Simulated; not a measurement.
The numbers below are computed, except where a source is named.
Task: All-electron atom: Es39+ in [Kr] 4d10 4f14. Level of theory: Dirac Kohn-Sham, LDA (Slater exchange, Perdew-Zunger correlation), spin-unpolarised, spherical densities, finite nucleus; Fermi nuclear charge, rms radius 5.85 fm (estimated from 0.836 A^(1/3) + 0.57 fm) (a radial shooting solver on a logarithmic mesh with Libxc functionals). Some entries of the table are withheld. Estimate them.

orbital  occ.  eigenvalue (hartree)  <r^2> (bohr^2)
1s1/2       2             -5140.262       0.0002118
2s1/2       2             -1028.053        0.003076
2p1/2       2             -997.4531        0.002076
2p3/2       4             -793.4901        0.003230
3s1/2       2             -301.0490         0.01990
3p1/2       2             -286.7290         0.01768
3p3/2       4             -238.6102         0.02366
3d3/2       4             -215.9438         0.01754
3d5/2       6             -206.5849         0.01911
4s1/2       2             -113.5148         0.08905
4p1/2       2             -106.8276             (1)
4p3/2       4             -93.39545             (2)
4d3/2       4                   (3)          0.1069
4d5/2       6                   (4)          0.1138
4f5/2       6             -66.42139             (5)
4f7/2       8             -65.71638             (6)

Result: 
(1) 4p1/2 <r^2> (bohr^2): 0.08748
(2) 4p3/2 <r^2> (bohr^2): 0.1113
(3) 4d3/2 eigenvalue (hartree): -82.78024
(4) 4d5/2 eigenvalue (hartree): -80.32315
(5) 4f5/2 <r^2> (bohr^2): 0.09914
(6) 4f7/2 <r^2> (bohr^2): 0.1021

Timing: the run behind this took 0.15 s (wall time) on one thread of Arm Neoverse N1. The host was shared with other jobs.
